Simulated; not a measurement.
PBE exchange is replaced step by step with exact exchange (0 % is PBE, 25 % PBE0; no dispersion term), basis def2-TZVP. System: Au(NCMe)(SH) (C₂H₄AuNS). Charge 0, multiplicity 1. Geometry: PBE-D4/def2-SVP.

Geometry of the singlet:

```xyz
9

Au    0.997    1.819   -0.850
N     0.042    0.178   -0.187
C    -0.510   -0.779    0.198
C    -1.196   -1.966    0.670
H    -1.789   -2.415   -0.152
H    -1.881   -1.712    1.504
H    -0.463   -2.718    1.028
S     2.039    3.666   -1.671
H     2.762    3.927   -0.542
```

In the def2 sets Au takes a core potential; there is no spin–orbit coupling.

```tsv
exact exchange (%)	HOMO (eV)	LUMO (eV)	gap (eV)
0	-4.70	-1.91	2.79
10	-5.08	-1.54	3.54
15	-5.28	-1.36	3.92
25	-5.69	-0.98	4.70
35	-6.10	-0.61	5.50
50	-6.75	-0.04	6.70
```

(1) Fit a straight line to the column «gap (eV)» against the share of exact exchange and predict its value at 5 %.

## Answers

(1) With x = exact exchange (%) and y = gap (eV): mean x = 22.5, mean y = 4.525; Σ(x − x̄)(y − ȳ) = 128.3, Σ(x − x̄)² = 1638; slope b = 0.07833, intercept a = ȳ − b·x̄ = 2.763. The residuals of the fitted rows reach 0.03. At x = 5 the line gives 2.763 + (0.07833 × 5) = 3.15; the run gave 3.16, 0.01 more than the line.

Cost: 7 timed runs behind this (inputs of 9 atoms) took 1.1 to 1.6 s of wall time each (median 1.6 s), on 4 threads of Intel Xeon Platinum 8581C. Of these: PBE-D4/def2-TZVP single point, 1.1 s. Launch command: `dft run in.yaml --threads 4 --pin off --events-out ev --progress --plain --max-ram 3916MiB`. The hosts were shared, so the times are rough. The program was a development build.
